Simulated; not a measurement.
All-electron atom: Md III in [Rn] 5f13.

All-electron calculation, non-relativistic Kohn-Sham, LB94 model potential, spin-polarised, spherical densities, point nucleus; open shells are filled with parallel spins first (spin-orbit coupling, left out, can overturn this in heavy ions); relativity is left out, which matters for an element this heavy. Program: a radial shooting solver on a logarithmic mesh with Libxc functionals.

Energy parts (eV):
kinetic: 873070.62
electron-nucleus: -2069925.89
Hartree: 338972.14
(The LB94 potential has no energy functional, so no total or exchange-correlation energy is given.)

Orbitals (lengths in bohr, moments of r in powers of bohr; r(max) is where P^2 peaks):
| orbital | occ. | eigenvalue (eV) | <r^2> | r(max) | <r^4> | <1/r> |
|---|---|---|---|---|---|---|
| 1s down | 1 | -122215.2 | 0.0002986 | 0.009937 | 2.242e-07 | 100.5 |
| 1s up | 1 | -122215.2 | 0.0002986 | 0.009937 | 2.242e-07 | 100.5 |
| 2s down | 1 | -21628.20 | 0.004550 | 0.05360 | 0.00003450 | 23.93 |
| 2s up | 1 | -21628.19 | 0.004550 | 0.05360 | 0.00003450 | 23.93 |
| 2p down | 3 | -21002.02 | 0.003330 | 0.04142 | 0.00002125 | 23.99 |
| 2p up | 3 | -21002.02 | 0.003330 | 0.04142 | 0.00002125 | 23.99 |
| 3s up | 1 | -5634.094 | 0.02700 | 0.1440 | 0.001076 | 9.503 |
| 3s down | 1 | -5633.993 | 0.02700 | 0.1440 | 0.001076 | 9.503 |
| 3p up | 3 | -5318.726 | 0.02451 | 0.1346 | 0.0009233 | 9.479 |
| 3p down | 3 | -5318.642 | 0.02451 | 0.1346 | 0.0009232 | 9.479 |
| 3d up | 5 | -4727.021 | 0.01837 | 0.1044 | 0.0005770 | 9.445 |
| 3d down | 5 | -4726.976 | 0.01837 | 0.1044 | 0.0005770 | 9.445 |
| 4s up | 1 | -1503.805 | 0.1175 | 0.3107 | 0.01941 | 4.376 |
| 4s down | 1 | -1503.770 | 0.1176 | 0.3107 | 0.01942 | 4.375 |
| 4p up | 3 | -1352.604 | 0.1168 | 0.3066 | 0.01954 | 4.309 |
| 4p down | 3 | -1352.563 | 0.1168 | 0.3066 | 0.01954 | 4.309 |
| 4d up | 5 | -1068.837 | 0.1131 | 0.2928 | 0.01926 | 4.178 |
| 4d down | 5 | -1068.776 | 0.1131 | 0.2929 | 0.01926 | 4.177 |
| 4f up | 7 | -671.6139 | 0.1004 | 0.2432 | 0.01712 | 3.980 |
| 4f down | 7 | -671.5102 | 0.1004 | 0.2433 | 0.01712 | 3.980 |
| 5s up | 1 | -338.5888 | 0.4753 | 0.6224 | 0.3153 | 2.091 |
| 5s down | 1 | -338.3314 | 0.4750 | 0.6223 | 0.3150 | 2.092 |
| 5p up | 3 | -276.7736 | 0.5108 | 0.6369 | 0.3707 | 2.003 |
| 5p down | 3 | -276.4951 | 0.5105 | 0.6368 | 0.3702 | 2.004 |
| 5d up | 5 | -166.7532 | 0.6119 | 0.6717 | 0.5605 | 1.805 |
| 5d down | 5 | -166.4295 | 0.6113 | 0.6715 | 0.5594 | 1.806 |
| 6s up | 1 | -60.4657 | 2.490 | 1.340 | 9.041 | 0.8655 |
| 6s down | 1 | -60.0603 | 2.498 | 1.340 | 9.117 | 0.8640 |
| 6p up | 3 | -43.6412 | 3.203 | 1.473 | 15.46 | 0.7586 |
| 6p down | 3 | -43.2945 | 3.222 | 1.475 | 15.67 | 0.7563 |
| 5f up | 7 | -36.2637 | 1.172 | 0.7766 | 2.765 | 1.339 |
| 5f down | 6 | -35.8647 | 1.174 | 0.7760 | 2.783 | 1.340 |

The highest occupied level is 5f down at -35.865 eV. Spin moment in Bohr magnetons: 1. The electron density at the nucleus is 7.462e+05 e/bohr^3. The spin density at the nucleus is -0.0325 e/bohr^3 (1s 0.0004, 2s 0.0076, 3s -0.2986, 4s 0.4633, 5s -0.6850, 6s 0.4798). The density falls to 0.001 e/bohr^3 at r = 3.49 bohr. Summed over all electrons, <r^2> = 53.53 bohr^2, which gives a Langevin (diamagnetic) susceptibility term of -42.4 x 10^-6 cm^3/mol.

The calculation behind this took 0.33 s of wall time on one thread (processor not recorded).
